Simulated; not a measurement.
Ideal-gas functions of CH5BSSi (`C[SiH]1BS1`) at 600 K and 1 bar, from a frequency run at PBE0-D4/def2-TZVP.

Molar mass 88.02 g/mol, point group C1 (symmetry number 1), electronic degeneracy 1, moments of inertia 51.473, 164.958, 183.545 u Å². Harmonic wavenumbers (cm⁻¹, unscaled): 132, 178, 217, 434, 577, 626, 677, 711, 752, 774, 865, 881, 924, 1273, 1443, 1447, 2226, 2716, 3051, 3133, 3152.

Use S(trans) = R[1.5 ln M + 2.5 ln T − 1.1517]; rotational temperatures θ = 24.2544 K / I; S(rot) = R[ln(√π/σ · √(T³/θAθBθC)) + 1.5]; for each mode x = 1.438777 ν̃/T, S = R[x/(eˣ − 1) − ln(1 − e⁻ˣ)] and H = RT x/(eˣ − 1); 1 cm⁻¹ = 0.0119627 kJ/mol; R = 8.31446 J/(mol·K).

Question: By hand: the entropy, in J/(mol·K).

Answer: Translation 179.2. Rotation: θ = 0.4712, 0.147, 0.1321 K, giving 116.5. Vibration, mode by mode: 17.91, 15.46, 13.84, 8.35, 6.25, 5.68, 5.14, 4.82, 4.45, 4.27, 3.59, 3.49, 3.22, 1.66, 1.20, 1.19, 0.25, 0.09, 0.05, 0.04, 0.04, in all 101.0. Electronic 0.0. Sum 396.7 J/(mol·K).

Question: By hand: H − E and G − E in kJ/mol, counted from the electronic energy.

Answer: Zero-point energy ½ × 26189 × 0.0119627 = 156.6; thermal vibration 33.1; translation, rotation and pV give 4 RT = 20.0. H − E = 209.7 kJ/mol, and G − E = 209.7 − 600 × 396.7/1000 = -28.3 kJ/mol.

Vibration gives 25 % of the entropy, 17.9 J/(mol·K) of it from the mode under 150 cm⁻¹: soft modes count most, and the harmonic formula is weakest for them. The sum counts one conformer and one mirror image; others add a mixing term.

Wall times of runs on this molecule (9 atoms): PBE0-D4/def2-TZVP relaxation, 29 s; PBE0-D4/def2-TZVP vibrational analysis, 2.2 min. They ran on 2 threads of Arm Neoverse V2. The hosts were shared with other jobs. The program was a development build.
